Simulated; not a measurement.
Stepwise reaction of `C[Si](C)(F)C#N` with hydrogen chloride, as a gas-phase model of exchange steps in deposition or etching. ΔE in kJ/mol; ΔG adds harmonic PBE0-D4 terms to CCSD(T)/CBS, at 1 bar.

Gas-phase electronic energies from the program, PBE0-D4/def2-TZVP geometries. CBS: MP2 limit from def2 TZ/QZ plus the TZ coupled-cluster correction, frozen cores. This one scheme is used for every species. Functionals use def2-TZVPP. B3LYP here is the variant with VWN-RPA as its local correlation; programs differ in this.

```csv
step,reaction,PBE-D4,B3LYP-D4,ωB97M-V,CCSD(T)/CBS,ΔG(500 K)
1,`C[Si](C)(F)C#N` + HCl → `C[Si](F)(Cl)C#N` + CH₄,-93.6,-96.5,-94.4,-93.9,-82.4
2,`C[Si](F)(Cl)C#N` + HCl → `N#C[Si](F)(Cl)Cl` + CH₄,-78.9,-81.1,-78.8,-78.8,-67.4
```

By hand: ΔE of the 2 steps together at CCSD(T)/CBS.

(-93.9) + (-78.8) = -172.7 kJ/mol, or -86.3 kJ/mol a step.

In ΔE each step is higher than the one before. All are downhill at CCSD(T)/CBS. ΔG lies between -82.4 and -67.4 kJ/mol a step. PBE-D4 differs from CCSD(T)/CBS by -0.1 to 0.3 kJ/mol a step. Isolated molecules leave out the surface, adducts and barriers. Largest T1 diagnostic: 0.012.

Wall-clock times of runs on species here: PBE0-D4/def2-TZVP vibrational analysis (5 runs), 1.5 s to 3.7 min each. They ran on 2 to 4 threads of AMD EPYC 7R13 or Arm Neoverse V1 (where recorded), plus one NVIDIA H100 GPU for one of the runs. Some shared hosts and GPUs; development build.
